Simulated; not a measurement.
All-electron atom: neutral praseodymium in [Xe] 4f3 6s2. Method: scalar-relativistic Kohn-Sham, PBE, spin-unpolarised, spherical densities, point nucleus; computed with a radial shooting solver on a logarithmic mesh with Libxc functionals.

Local quantities along the radius. ELF = 1/(1 + alpha^2) is the electron localisation function; alpha = (tau - tau_W)/tau_unif compares the Pauli kinetic energy density with that of the uniform gas. tau is taken from the large components.

```
   r/bohr * ELF (the largest magnitude, 0.999, reaches the edge; | marks zero)
0.0009876 |                                                      *
 0.001159 |                                                      *
 0.001349 |                                                      *
 0.001571 |                                                      *
 0.001843 |                                                      *
 0.002146 |                                                      *
 0.002498 |                                                      *
 0.002932 |                                                      *
 0.003413 |                                                      *
 0.003973 |                                                      *
 0.004662 |                                                      *
 0.005428 |                                                      *
  0.00637 |                                                      *
 0.007415 |                                                      *
 0.008633 |                                                      *
  0.01013 |                                                     *
  0.01179 |                                                     *
  0.01373 |                                                    *
  0.01611 |                                                  *
  0.01876 |                                              *
  0.02184 |                                       *
  0.02562 |                            *
  0.02983 |                    *
  0.03473 |                 *
  0.04075 |                   *
  0.04744 |                         *
  0.05523 |                                 *
  0.06481 |                                       *
  0.07546 |                                        *
  0.08784 |                                     *
   0.1031 |                             *
     0.12 |                    *
   0.1408 |                  *
   0.1639 |                        *
   0.1909 |                                  *
    0.224 |                                        *
   0.2607 |                                        *
   0.3035 |                               *
   0.3562 |              *
   0.4147 |           *
   0.4828 |                       *
   0.5665 |                                     *
   0.6595 |                                        *
   0.7678 |                                   *
    0.901 |                       *
    1.049 |               *
    1.221 |                 *
    1.433 |                            *
    1.668 |                                   *
    1.942 |                                  *
    2.279 |                       *
    2.653 |          *
    3.114 |     *
    3.625 |          *
     4.22 |                           *
    4.952 |                                             *
    5.765 |                                                  *
    6.711 |                                                  *
    7.876 |                                              *
    9.169 |                               *
    10.67 |       *
    12.53 *
    14.58 *
```

On this mesh the ELF has minima near r = 0.035, 0.14, 0.41, 1.0, 3.1 bohr, which separate the shells, and maxima near 0.075 (0.75), 0.22 (0.74), 0.66 (0.75), 1.7 (0.66), 6.7 (0.93).

The calculation behind this took 0.25 s (wall time) on one thread (processor not recorded).
